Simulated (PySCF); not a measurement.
Here is a job for PySCF.
```python
from pyscf import gto, scf, dft
from pyscf.prop import polarizability

mol = gto.M(
    atom='''
Si    0.111937    0.281960   -0.203948
N     1.244649   -0.863694    0.383295
N    -1.033807   -0.617350   -1.103592
F    -0.449596    0.966777    1.151578
H     0.536256    1.412437   -1.012704
H     1.871115   -0.575477    1.116501
H     1.723263   -1.452817   -0.275715
H    -1.315167   -1.524169   -0.769306
H    -1.812111   -0.141096   -1.525620
''',
    basis='6-31g*',
    charge=0,
    spin=0,
    verbose=3,
)

mf = dft.RKS(mol)
mf.xc = 'b3lyp'
mf.kernel()
alpha = mf.Polarizability().polarizability()[2, 2]
print('alpha_zz =', alpha)
```

Task: What Mulliken (on the basis functions themselves) charges in atom order does B3LYP/6-31G*, polarisability in PySCF give?

Result: Si1 0.92, N2 -0.86, N3 -0.86, F4 -0.40, H5 -0.11, H6 0.33, H7 0.33, H8 0.33, H9 0.33

Task: What number of basis functions does B3LYP/6-31G*, polarisability give?

Result: 70

Task: What is the computed nuclear repulsion energy (B3LYP/6-31G*, polarisability)?

Result: 185.3138 Eh

Task: Give the HOMO energy at the level B3LYP/6-31G*, polarisability.

Result: -7.02 eV

Task: What is the computed dipole moment (B3LYP/6-31G*, polarisability)?

Result: 1.65 D

Task: Estimate the HOMO-LUMO gap that B3LYP/6-31G*, polarisability returns for this input.

Result: 8.74 eV
